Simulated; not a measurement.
The numbers below are computed, except where a source is named.
Species: Md3+. Configuration: [Rn] 5f12.

Code: a radial shooting solver on a logarithmic mesh with Libxc functionals. Model: scalar-relativistic Kohn-Sham, r2SCAN, spin-polarised, spherical densities, finite nucleus; open shells are filled with parallel spins first (spin-orbit coupling, left out, can overturn this in heavy ions); meta-GGA in the generalised Kohn-Sham scheme; Fermi nuclear charge, rms radius 5.89 fm (estimated from 0.836 A^(1/3) + 0.57 fm).

Energy parts (eV):
| part | energy |
|---|---|
| total | -969024.84 |
| kinetic | 1190725.65 |
| electron-nucleus | -2497504.03 |
| Hartree | 352993.52 |
| exchange-correlation | -15239.98 |

Orbitals (lengths in bohr, moments of r in powers of bohr; <r^-3> diverges for s and p1/2; r(max) is where P^2 peaks):
orbital	occ.	eigenvalue (eV)	r(max)	<r^-3>
1s down	1	-146395.4	0.006774	-
1s up	1	-146395.4	0.006774	-
2s up	1	-28470.09	0.04153	-
2s down	1	-28470.09	0.04153	-
2p up	3	-22778.55	0.03659	71500
2p down	3	-22778.54	0.03659	71500
3s up	1	-7434.812	0.1184	-
3s down	1	-7434.363	0.1184	-
3p up	3	-5883.607	0.1236	18040
3p down	3	-5883.123	0.1236	18040
3d up	5	-4724.666	0.1017	1816
3d down	5	-4724.294	0.1017	1816
4s up	1	-2023.234	0.2626	-
4s down	1	-2023.034	0.2626	-
4p up	3	-1517.257	0.2852	4986
4p down	3	-1517.143	0.2852	4984
4d up	5	-1073.363	0.2877	466.3
4d down	5	-1073.210	0.2877	466.2
4f up	7	-628.1470	0.2462	107.6
4f down	7	-627.7859	0.2462	107.5
5s up	1	-491.1939	0.5347	-
5s down	1	-490.0354	0.5343	-
5p up	3	-329.6481	0.5989	1278
5p down	3	-328.0611	0.5984	1283
5d up	5	-176.6042	0.6659	101.5
5d down	5	-174.7655	0.6651	101.9
6s up	1	-93.6247	1.116	-
6s down	1	-92.3198	1.118	-
6p up	3	-55.0645	1.352	203.7
6p down	3	-54.2685	1.358	199.1
5f up	7	-36.6472	0.7973	13.08
5f down	5	-34.9724	0.7980	12.94

The highest occupied level is 5f down at -34.972 eV. Spin moment in Bohr magnetons: 2. Summed over all electrons, <r^2> = 47.40 bohr^2, which gives a Langevin (diamagnetic) susceptibility term of -37.5 x 10^-6 cm^3/mol. The density falls to 0.001 e/bohr^3 at r = 3.25 bohr.

Run time: the run behind this took 0.31 s of wall time on one thread (processor not recorded).
